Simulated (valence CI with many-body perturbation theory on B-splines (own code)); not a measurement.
Sensitivity of CI+MBPT for Fr⁶⁴⁺

Calculated by valence CI with perturbative core correlation (CI+MBPT): five valence electrons over a frozen Dirac-Fock core [Ar], a basis of 6 s, 6 p, 5 d, 5 f, 1 g functions for each j, with the one-electron correlation potential Σ1 (screened to all orders), the two-electron term Σ2, the three-electron term Σ3, Breit, model QED; selected single and double excitations, second order for the rest, scaled by the run's own slope (own B-spline code, finite nucleus).

No measured spectrum was set against this ion. As an estimate, large intervals hold to a few tenths of a per cent, small ones and those within an open d or f shell to about a per cent. Among the levels kept, up to 340 cm⁻¹ of a level comes from second order outside the variational space, and about a tenth of that is noise between levels of different J, which matters for small intervals. The list stops below the first excitations out of the core. Only levels of the ground parity were solved; by the run's estimate the other parity begins above the list, which can be wrong where configurations are misplaced.

The reference run has the lowest level (3d3/2^4 3d5/2) J=5/2 and an ionisation energy of 7172.21 eV. Its largest variational space holds 9998 state functions.

Levels are named by their leading jj configuration (3d3/2^4 stands for four electrons in 3d with j = 3/2), which in mixed levels can hold well under half, so a name can repeat and another be missing. Letters in brackets count levels of one name in rising energy.

Changed runs:
A. scale of Σ2 1 → 0.8
B. size limit of the variational space 10000 → 1500; second order for the rest on → off
C. lowest core n in screening and Σ2 1 → 3
D. start configuration 3d5 → 4d5 (bad on purpose)

Excitation energies of the reference run in cm⁻¹, and shifts in cm⁻¹:

| Level | Reference | A | B | C |
| --- | --- | --- | --- | --- |
| (3d3/2^3 3d5/2^2) J=5/2 [a] | 1111190 | -1693 | +2978 | +253 |
| (3d3/2^3 3d5/2^2) J=7/2 [a] | 1218560 | -1348 | +816 | +360 |
| (3d3/2^3 3d5/2^2) J=11/2 | 1224060 | -1987 | -2233 | +650 |
| (3d3/2^3 3d5/2^2) J=3/2 [a] | 1243370 | -909 | -380 | -6.6 |
| (3d3/2^3 3d5/2^2) J=9/2 | 1287890 | -1326 | +3287 | +552 |
| (3d3/2^3 3d5/2^2) J=5/2 [b] | 1331950 | -531 | +4068 | +221 |
| (3d3/2^3 3d5/2^2) J=7/2 [b] | 1372170 | -637 | +1353 | +395 |
| (3d3/2^3 3d5/2^2) J=1/2 | 1384830 | -160 | -3730 | +95 |
| (3d3/2^3 3d5/2^2) J=3/2 [b] | 1566520 | +275 | +676 | -626 |
| (3d3/2^2 3d5/2^3) J=5/2 [a] | 2318040 | -2680 | -526 | +236 |
| (3d3/2^2 3d5/2^3) J=11/2 | 2402340 | -3151 | -701 | +805 |
| (3d3/2^2 3d5/2^3) J=7/2 | 2406230 | -2403 | +441 | +506 |
| Ionisation energy (eV) | 7172.21 | -2.27 | -0.95 | +0.07 |

Run D: It gave no result: the start configuration must fill the lowest shells above the core. The program said: "4d is not the lowest shell of its kind above the core".

Timing: 4 of the runs behind this needed 16 to 24 s of wall time each, on one thread of Arm Neoverse V1. The hosts were shared, so the times are rough.
